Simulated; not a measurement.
`CCCC#CCCCC` and `C#CCCC` differ in one atom or group.

PBE0-D4/def2-TZVP geometries, multiplicity 1. Each molecule was computed in one conformer, which needn't be the lowest.

| property | `CCCC#CCCCC` |
| --- | --- |
| size of the dipole moment (ωB97M-V/def2-TZVPP) / D | 0.23 |
| LUMO energy (PBE0/def2-TZVPP) / eV | 1.01 |
| HOMO–LUMO gap (ωB97M-V/def2-TZVPP) / eV | 11.74 |
| HOMO energy (ωB97M-V/def2-TZVPP) / eV | -9.28 |
| HOMO energy (PBE0/def2-TZVPP) / eV | -7.03 |
| HOMO–LUMO gap (PBE/def2-TZVPP) / eV | 6.02 |

(1) Give the same properties after the change, and the shifts. (An estimate is asked.)

Answers

(1) The calculation gave: 
| property | `C#CCCC` | shift |
| --- | --- | --- |
| size of the dipole moment (ωB97M-V/def2-TZVPP) / D | 0.86 | 0.63 |
| LUMO energy (PBE0/def2-TZVPP) / eV | 0.99 | -0.02 |
| HOMO–LUMO gap (ωB97M-V/def2-TZVPP) / eV | 12.44 | 0.70 |
| HOMO energy (ωB97M-V/def2-TZVPP) / eV | -9.93 | -0.65 |
| HOMO energy (PBE0/def2-TZVPP) / eV | -7.65 | -0.62 |
| HOMO–LUMO gap (PBE/def2-TZVPP) / eV | 6.51 | 0.49 |

Dipoles are sizes alone; their direction can turn.

Positive LUMOs are unbound, so they and the gaps depend on the basis.

Wall times of runs on species here (13 to 25 atoms): PBE0-D4/def2-TZVPP single point (2 runs), 2.7 to 7 s each on 4 threads, plus one NVIDIA H100 GPU for one of the runs; PBE0-D4/def2-TZVP vibrational analysis, 2.6 min on 4 threads. They ran on AMD EPYC 7R13 or Arm Neoverse V1. The hosts and some GPUs were shared, so the times are rough. The program was a development build.
